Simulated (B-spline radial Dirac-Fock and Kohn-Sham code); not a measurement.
The O3 (5p3/2) level from U to Rf

Model: relaxed Dirac-Fock hole states (ΔSCF) with Breit and QED corrections and a finite nucleus. Program: a radial finite-basis atomic code. Free neutral atoms, energies in eV. Correlation and solid-state effects are left out. Relaxation, Breit and QED are contributions to the binding energy. "Screened" places the removed electron in the lowest shell with room, a model of an edge from the Fermi level; tabulated edges (Elam, Ravel and Sieber 2002) are for the standard state, and for monatomic gases they compare with the unscreened value. A dash: no value, or a hole state left out as unreliable.

```
  Z  element  binding  relaxation  Breit    QED  screened  tabulated edge
 92        U    212.8        -7.1  -0.31  -0.04     207.4             192
 93       Np    222.4        -7.4  -0.33  -0.05     217.0             206
 94       Pu    226.7        -8.0  -0.38  -0.06     222.2             213
 95       Am    236.0        -8.2  -0.41  -0.07     231.5             219
 96       Cm    250.7        -8.2  -0.42  -0.08     245.4             229
 97       Bk    254.4        -8.6  -0.46  -0.09     250.1             237
 98       Cf    263.6        -8.8  -0.49  -0.10     259.5             245
 99       Es    272.9        -9.0  -0.52  -0.11     268.8               –
100       Fm    282.2        -9.2  -0.54  -0.12     278.2               –
101       Md    291.5        -9.4  -0.57  -0.13     287.7               –
102       No    300.9        -9.6  -0.60  -0.14     297.2               –
103       Lr    320.4        -9.4  -0.61  -0.15     313.4               –
104       Rf    333.8        -9.9  -0.64  -0.17     328.2               –
```

Question: With what power of Z do the binding energy and the Breit term grow over this range?

Answer: Between the end points the binding energy grows as Z^3.67 and the Breit term as Z^5.97.

Values without a named source are computed, but for edge energies of neutral atoms, which are taken from tables.
